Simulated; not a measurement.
The input:
Input:
```yaml
crystal:
  periodic: [false, false, false]
  atoms:
    - {symbol: C, position_ang: [-0.00000000, -0.00000000, -0.72327392]}
    - {symbol: C, position_ang: [0.00000000, 0.00000000, 0.46866225]}
    - {symbol: H, position_ang: [0.00000000, 0.00000000, 1.52766999]}
basis:
  gaussian:
    orbitals: def2-SV_P_.json
hamiltonian:
  xc: cam_b3lyp
magnetization: {spin_polarized: true, initial_magnetization: 1}
```
The basis file holds def2-SV(P) in the JSON format of the Basis Set Exchange.

**Question.** Estimate the <S^2> that CAM-B3LYP/def2-SV(P) returns for this input.

**Answer.** 0.777

**Question.** Predict the number of basis functions from CAM-B3LYP/def2-SV(P).

**Answer.** 30

**Question.** Give the total energy at the level CAM-B3LYP/def2-SV(P).

**Answer.** -76.4974 Eh
